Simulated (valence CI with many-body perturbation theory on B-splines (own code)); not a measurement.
Valence orbitals of Lr90+

Computed by valence CI with perturbative core correlation (CI+MBPT): three valence electrons over a frozen Dirac-Fock core [Ne], a basis of 11 s, 11 p, 10 d, 8 f, 5 g, 2 h functions for each j, with the one-electron correlation potential Σ1, the two-electron term Σ2, the three-electron term Σ3, Breit, model QED; selected CI, second order for the rest, scaled by the run's own slope (own B-spline code, finite nucleus).

The last digits are not significant, and no measured levels were compared; by estimate large intervals hold to a few tenths of a per cent, small ones and those within an open d or f shell to about a per cent.

These are the spectroscopic orbitals of the CI (the correlating ones are not listed), shaped by the core and the other valence electrons. h is the expectation value of the core's Dirac-Fock operator, without the valence repulsion; Σ1 is computed up to l = 3 at one energy for each symmetry, that of its lowest orbital but kept below the first core excitation, so for empty shells it is not the orbital's own correlation shift; Breit and QED include the response of the core.

```tsv
Orbital	h (hartree)	Σ1 (cm⁻¹)	Breit (cm⁻¹)	QED (cm⁻¹)	⟨r⟩ (bohr)
3s1/2	-598.6	-9463	174669	154486	0.1158
4s1/2	-320.7	-3180	66016	61253	0.2179
5s1/2	-198.89	-1460	30994	29820	0.3534
6s1/2	-135.14	-795	17180	16691	0.5218
7s1/2	-97.71	-482	10500	10258	0.7231
8s1/2	-73.901	-314	6882	6747	0.9573
3p1/2	-588.43	-12932	295084	33329	0.1071
4p1/2	-316.56	-4326	111726	13035	0.2104
5p1/2	-196.85	-2002	52033	6381	0.3468
6p1/2	-133.99	-1095	28914	3581	0.5161
7p1/2	-97	-665	17699	2205	0.7183
8p1/2	-73.433	-434	11613	1453	0.9534
3p3/2	-516.58	-8460	122087	34203	0.1242
4p3/2	-287.25	-3114	48789	14056	0.2335
5p3/2	-182.2	-1501	28881	7074	0.3759
6p3/2	-125.66	-841	16410	4044	0.5513
7p3/2	-91.829	-518	10202	2523	0.7596
8p3/2	-70.006	-343	6773	1679	1.000
3d3/2	-505.96	-11533	115536	-1104	0.1048
4d3/2	-283.21	-3426	43682	156	0.2154
5d3/2	-180.23	-1556	21117	201	0.3588
6d3/2	-124.55	-850	11839	151	0.5352
7d3/2	-91.14	-517	7304	107	0.7445
3d5/2	-491.6	-8540	54386	5463	0.1097
4d5/2	-277.02	-2499	19755	2784	0.2214
5d5/2	-177.04	-1138	9963	1520	0.3661
6d5/2	-122.7	-625	5586	906	0.5439
7d5/2	-89.98	-382	3450	579	0.7547
4f5/2	-275.07	-2624	4381	-857	0.1909
5f5/2	-176.07	-1290	3032	-429	0.3363
6f5/2	-122.15	-730	1828	-243	0.5147
7f5/2	-89.634	-453	1218	-151	0.7261
4f7/2	-272.37	-2313	1592	614	0.1940
5f7/2	-174.67	-1124	1082	326	0.3398
6f7/2	-121.34	-633	619	193	0.5188
7f7/2	-89.123	-392	411	124	0.7308
5g7/2	-174.53		105	-246	0.2972
6g7/2	-121.25		104	-144	0.4763
7g7/2	-89.063		78.8	-91.1	0.6885
5g9/2	-173.72		30.8	190	0.2994
6g9/2	-120.78		30.1	110	0.4788
7g9/2	-88.766		21.7	69.6	0.6913
6h9/2	-120.77				0.4243
6h11/2	-120.46				0.4261
```

Among the shells of the start configuration 3s2 3p1, Σ1 is largest in size for 3p1/2, where it is 0.010 % of h.

Lowest root of each symmetry, sizes in configuration state functions:

```csv
J,Parity,Roots,Reference,Variational,Second order,Change by selected CI (cm⁻¹),Change by second order (cm⁻¹)
1/2,even,19,94,11185,6567,-12370,0
3/2,even,26,147,19261,16659,-8459,0
5/2,even,22,151,19309,20956,-9319,-1
7/2,even,12,111,16860,14930,-8710,-1
9/2,even,8,72,13414,6770,-7829,-2
11/2,even,2,30,7384,11001,-12923,-3
1/2,odd,19,96,11196,8359,-12424,0
3/2,odd,27,152,19283,16682,-10325,0
5/2,odd,22,148,19893,23633,-10265,0
7/2,odd,14,112,16388,16574,-10456,-1
9/2,odd,7,61,12320,14847,-6271,-2
11/2,odd,3,26,9066,17270,-10358,-2
```

Run time: the run behind this took 69 s of wall time on one thread of Arm Neoverse V1. The host was shared, so the time is rough.
